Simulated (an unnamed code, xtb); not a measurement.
One start, two levels: C2H4Ge2, drawn as [GeH2]1[C]2=[C]1[GeH2]2.

```xyz
8

C     -0.3044    -0.3897    -0.3859
Ge     0.2048    -1.2303     1.1897
C      0.3395     0.4695     0.4634
Ge    -0.1591     1.3274    -1.1004
H     -0.8045    -1.5032     2.3317
H      1.3894    -2.2440     1.0232
H     -1.5019     2.0917    -1.2351
H      0.8362     1.4784    -2.2866
```
Charge 0, spin multiplicity 1.

With GFN2-xTB as run in xtb 6.7.1 the first stationary point (first-order saddle, 31i cm⁻¹ (smaller imaginary values count as noise); C2h) lies 32.96 kJ/mol below the start; after following the imaginary mode down by a further 71.0 kJ/mol, it rearranges (lost Ge2–C3, C3–Ge4); point group C2v.

### Question
What does B3LYP (VWN5)/def2-TZVP, restricted as run in the unnamed code give from the same start?

### Answer
A different structure: the first stationary point (probably a shallow saddle point (51i cm⁻¹; another run reaches a lower structure with the same bonds); D2h) lies 18.97 kJ/mol below the start; after following the imaginary mode down by a further 0.31 kJ/mol, the intended bonds are there; point group C2v.
Bond lengths (Å): C1–Ge2 1.917, C1–C3 1.367, C1–Ge4 1.917, Ge2–C3 1.917, Ge2–H5 1.526, Ge2–H6 1.530, C3–Ge4 1.917, Ge4–H7 1.526, Ge4–H8 1.530; angles (°): Ge2–C1–C3 69.1, Ge2–C1–Ge4 135.5, C3–C1–Ge4 69.1, C1–Ge2–C3 41.8, C1–Ge2–H5 117.2, C1–Ge2–H6 121.1, C3–Ge2–H5 117.2, C3–Ge2–H6 121.1, H5–Ge2–H6 117.2, C1–C3–Ge2 69.1, C1–C3–Ge4 69.1, Ge2–C3–Ge4 135.5, C1–Ge4–C3 41.8, C1–Ge4–H7 117.2 (the first ones only). GFN2-xTB: At the first point: The multiplicity was held at 1; other spin states were not compared, and one may lie lower.
B3LYP (VWN5): Another start of this set ends 323.2 kJ/mol lower at this level ([CH3][Ge]1=[Ge]=[CH]1; Cs).
B3LYP (VWN5): The multiplicity was held at 1; other spin states were not compared, and one may lie lower. Bonds are judged by distance (1.2 times the sum of covalent radii, 1.32 for bridging hydrogen, 1.5 where pieces are held stiffly; atoms across a flat four-ring of two O, N, S or halogen bridges, and doubly bridged s-block atoms, are not joined).
